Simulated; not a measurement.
Bonds to the group Y in drum (HSn)5(YSn)O6(HCO2)6. Gas-phase values, no solvent. Each species was relaxed from one start; no search for lower structures was made at this level. In the def2 sets, heavy atoms carry core potentials. Strings in code marks are SMILES.

Level of theory: PBE0-D3(BJ)/def2-SVP // PBE-D3(BJ)/def2-SVP run with an electronic-structure code. All candidates: neutral, multiplicity 1.

| Quantity | Value |
|---|---|
| HOMO–LUMO gap | 5.69 eV |
| LUMO | -1.76 eV |
| HOMO | -7.44 eV |

Task: Name which member has these values.
A) drum (HSn)5(cyclopentylSn)O6(HCO2)6
B) drum (HSn)5(2,2,2-trifluoroethylSn)O6(HCO2)6
C) drum (HSn)5(methylSn)O6(HCO2)6
D) drum (HSn)5(but-3-enylSn)O6(HCO2)6

Result: D, drum (HSn)5(but-3-enylSn)O6(HCO2)6. The others give drum (HSn)5(2,2,2-trifluoroethylSn)O6(HCO2)6: 6.42 eV, -1.86 eV, -8.28 eV; drum (HSn)5(cyclopentylSn)O6(HCO2)6: 5.96 eV, -1.70 eV, -7.67 eV; drum (HSn)5(methylSn)O6(HCO2)6: 6.36 eV, -1.72 eV, -8.08 eV
